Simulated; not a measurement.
What each rung costs, and what it gives

Saddle point of C₂H₈BCl, singlet (C₂H₆BCl ([CH3][B]([CH3])[Cl]) + H₂ → C₂H₇B ([CH3][BH][CH3]) + HCl; bonds formed: B1–H6, Cl2–H5; bonds broken: B1–Cl2, H5–H6), PBE0-D4/def2-TZVP structure:

| atom | x (Å) | y (Å) | z (Å) |
| --- | --- | --- | --- |
| B1 | -0.0035 | -0.2440 | 0.1139 |
| Cl2 | 1.4133 | -0.1414 | 1.8257 |
| C3 | 0.8693 | -0.1307 | -1.1809 |
| C4 | -1.2099 | 0.6794 | 0.4917 |
| H5 | 0.5074 | -1.1575 | 1.1914 |
| H6 | -0.2176 | -1.4762 | 0.4443 |
| H7 | 1.2225 | 0.8943 | -1.3226 |
| H8 | 1.7347 | -0.7951 | -1.1948 |
| H9 | 0.2478 | -0.3777 | -2.0504 |
| H10 | -1.6082 | 0.5056 | 1.4925 |
| H11 | -0.9315 | 1.7337 | 0.4125 |
| H12 | -2.0243 | 0.5094 | -0.2233 |

Barriers are electronic and count from the start structure reached by relaxing down the imaginary mode.

Computed with an electronic-structure code (basis: as named in each row); correlated methods freeze the cores. B3LYP uses VWN-RPA correlation. Extrapolation: Hartree–Fock as exp(−7.88 √X), correlation as X^−2.97.

Times are rough, for one single point on 4 threads of a shared host (Arm Neoverse V1).

The estimate by CCSD(T) at an estimated basis limit (MP2 extrapolated from triple and quadruple zeta, plus CCSD(T) − MP2 in triple zeta) is 1.402 eV.

```tsv
method	basis	time (s)	barrier (eV)	method less estimate
HF	STO-3G	under 1	2.639	1.237
PBE-D4	STO-3G	under 1	1.588	0.186
SPW92	def2-SVP	under 1	0.660	-0.742
B3LYP-D4	6-31G	under 1	1.567	0.165
PBE-D4	def2-SVP	under 1	0.986	-0.417
PBE0-D4	def2-SVP	under 1	1.115	-0.287
SPW92	def2-TZVPP	1	0.719	-0.683
PBE-D4	def2-TZVPP	2	1.065	-0.337
BLYP-D4	def2-TZVPP	2	1.277	-0.126
BHLYP-D4	def2-TZVPP	2	1.499	0.096
B3LYP-D4	def2-TZVPP	2	1.347	-0.056
PBE0-D4	def2-TZVPP	3	1.181	-0.221
wB97M-V	def2-SVP	3	1.258	-0.144
r2SCAN-D4	def2-TZVPP	4	1.189	-0.214
CCSD(T)	def2-SVP	4	1.434	0.032
r2SCAN0-D4	def2-TZVPP	4	1.265	-0.137
CAM-B3LYP-D4	def2-TZVPP	4	1.373	-0.029
RPA on PBE	def2-TZVPP	6	1.415	0.012
B2PLYP	def2-TZVPP	6	1.400	-0.002
PBE-QIDH	def2-TZVPP	6	1.306	-0.096
B97M-V	def2-TZVPP	8	1.335	-0.068
wB97X-V	def2-TZVPP	8	1.393	-0.010
wB97M-V	def2-TZVPP	8	1.367	-0.035
MP2	def2-QZVPP	29	1.387	-0.015
CCSD(T)	def2-TZVPP	110	1.407	0.005
```

All methods are single points on the PBE0-D4 structures.

No T1 diagnostic of these runs exceeds 0.011.

Labels in which every atom is bracketed show which atoms are joined, not bond orders.
